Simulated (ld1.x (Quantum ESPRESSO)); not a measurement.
## Pseudopotential generation for iron (Fe): PAW, PBE, fully relativistic.

iron (Fe), PAW, made with ld1.x (Quantum ESPRESSO) 7.5 (PBE, fully relativistic). Core [Ne] 3s2, reference 3p6 3d6 4s2 4p0. Waves: 4s (bound): rcut 2.00, rcutus 2.40 bohr; 4s channel at 0.6 Ry: rcut 2.00, rcutus 2.40 bohr; 3p (bound): rcut 1.20, rcutus 1.45 bohr; 4p (bound, empty): rcut 1.20, rcutus 1.45 bohr; 3d (bound): rcut 1.25, rcutus 1.50 bohr; 3d channel at 0.45 Ry: rcut 1.25, rcutus 1.50 bohr. Local part: all-electron potential smoothed inside 1.70 bohr (lloc = -2). Core correction: Bessel-smoothed model core, default radius (core density twice the valence density). Augmentation charge: PSQ, inside the norm-conserving radii.

Open shells are filled in proportion to 2j + 1 (rel_dist='average').

Calculated quality:

* Configuration tests: test run stopped at test 3 of 7 (negative rho)
* Density cutoff estimated by the generator: 267 Ry

The ghost test of this file was not conclusive.

Generation and tests took about 4 s on one core of a shared server CPU.
